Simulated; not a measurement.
Initial-state core-level shifts of the hassium ion Hs+ when its valence configuration changes from [Rn] 5f14 6d5 7s2. Method: Dirac Kohn-Sham, PBEsol, spin-unpolarised, spherical densities, finite nucleus; open shells fill j = l - 1/2 first; Fermi nuclear charge, rms radius 5.97 fm (estimated from 0.836 A^(1/3) + 0.57 fm); computed with a radial shooting solver on a logarithmic mesh with Libxc functionals. Shifts are changes of the shell-averaged eigenvalues in eV (positive: less bound); the change of the density at the nucleus, which sets a Mossbauer isomer shift, is in e/bohr^3, on a base of 2.456e+07.

valence,3d,4d,5p,6s,density at nucleus
5f14 6d6 7s1,+1.612,+1.596,+1.593,+1.599,-1180
5f13 6d6 7s2,-8.662,-8.446,-7.746,-4.472,+712
5f13 6d5 7s2 7p1,-11.655,-11.420,-10.703,-7.390,+1064
5f13.5 6d5 7s2 7p0.5,-5.763,-5.653,-5.309,-3.681,+520
5f13 6d6 7p2,-10.882,-10.678,-9.971,-6.671,-1312
5f14 6d5 7s1 7p1,-1.139,-1.144,-1.141,-1.129,-938
5f14 6d5 7s1.5 7p0.5,-0.574,-0.577,-0.575,-0.570,-464
5f14 6d3 7s2 7p2,-6.324,-6.280,-6.250,-6.150,+755
5f14 6d4 7s2 7p1,-2.883,-2.867,-2.857,-2.837,+331

Run times: 10 timed runs behind this took 0.23 to 0.25 s of wall time each (median 0.24 s), on one thread (processor not recorded).
